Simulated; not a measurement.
Species: neutral calcium. Configuration: [Ne] 3s1 3p6 4s2 5s1 (not the ground configuration).

Calculated with a radial shooting solver on a logarithmic mesh with Libxc functionals: scalar-relativistic Kohn-Sham, r2SCAN, spin-unpolarised, spherical densities, finite nucleus; meta-GGA in the generalised Kohn-Sham scheme; Fermi nuclear charge, rms radius 3.4776 fm.

Energy parts (eV):
| part | energy |
|---|---|
| total | -18463.828 |
| kinetic | 18589.978 |
| electron-nucleus | -43633.008 |
| Hartree | 7546.753 |
| exchange-correlation | -967.552 |

Orbitals (lengths in bohr, moments of r in powers of bohr; r(max) is where P^2 peaks; r(90%) holds 90 % of the orbital's charge):
orbital	occ.	eigenvalue (eV)	r(90%)	r(max)
1s	2	-3982.866	0.137	0.05029
2s	2	-435.7933	0.564	0.2994
2p	6	-353.8813	0.539	0.2467
3s	1	-60.2315	1.68	0.9821
3p	6	-39.7412	1.86	1.029
4s	2	-7.8426	4.88	2.939
5s	1	-1.3620	13.3	8.661

The highest occupied level is 5s at -1.362 eV. The density falls to 0.001 e/bohr^3 at r = 4.71 bohr. Summed over all electrons, <r^2> = 136.7 bohr^2, which gives a Langevin (diamagnetic) susceptibility term of -108 x 10^-6 cm^3/mol.

Time and hardware: the calculation behind this took 0.13 s (wall time) on one thread of Arm Neoverse V2. The host was shared, so the time is rough.
